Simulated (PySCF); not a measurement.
**At (astatine, neutral) across methods**

[Xe] 4f14 5d10 6s1 6p5 7s1, high-spin 4P determinant (an excited configuration). Computed with PySCF 2.14 in aug-cc-pVQZ-PP with ECP60MDF (7s7p5d3f2g, 92 functions), with a scalar-relativistic core potential.

```tsv
method	E (hartree)	mean ε 6p α (eV)	mean ε 6p β (eV)	mean ε 7s α (eV)	Σ⟨r²⟩ (bohr²)	⟨S²⟩
B3LYP	-261.8388	-11.705	-10.153	-2.515	93.64	3.754
BP86	-261.9224	-10.846	-9.584	-2.364	92.93	3.753
PBE	-261.7802	-10.738	-9.399	-2.208	93.07	3.753
TPSS	-261.6716	-10.875	-9.471	-2.108	93.51	3.754
LDA	-261.4343	-10.848	-9.625	-2.347	92.68	3.752
UHF	-260.63282	-15.372	-11.606	-3.464	96.94	3.766
r2SCANh	-261.8413	-11.807	-9.937	-2.440	94.14	3.759
r2SCAN	-261.8646	-11.337	-9.635	-2.275	94.14	3.759
PBE0	-261.7561	-12.091	-10.245	-2.626	93.53	3.755
```

Energies and moments cover only the electrons outside the core potential. Spin-orbit coupling, absent here, splits the open shell strongly. The outer electron is Rydberg-like, and this basis confines it to a smaller radius and binds it less than a complete one would.
